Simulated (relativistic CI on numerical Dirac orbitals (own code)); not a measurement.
Radial Dirac CI calculation of Bk³⁺: levels, rates and radial parameters.

Command:

```sh
python run_levels.py task.json out
```

Input:

```
atom Bk  Z=97  charge=3  electrons=94
nucleus A=247  rms_radius_fm=5.8153
hamiltonian dirac-coulomb  breit=on  qed=on  c_scale=1
orbitals kli  potential=per-configuration
slater_scale 0.85
correlation p86
mixing on
configurations
  [Rn] 5f8
  [Rn] 5f7 6d
  [Rn] 5f6 6d2
  [Rn] 5f7 7s
  [Rn] 5f7 5g
  [Xe] 4f14 5d10 5f10 6s2 6p4
  [Rn] 5f7 8s
  [Rn] 5f7 7d
  [Rn] 5f6 7s2
  [Rn] 5f7 9s
end
```

Hardware: one thread of Neoverse-V2, on a shared host. Rates were computed among at most 500 levels.

Task: How large is the problem, and how long does it take?

Result: 27102 determinants at the lowest M give 27102 levels; 104 SCF iterations in all; about 350 s of CPU and 2.2 GiB at the peak.
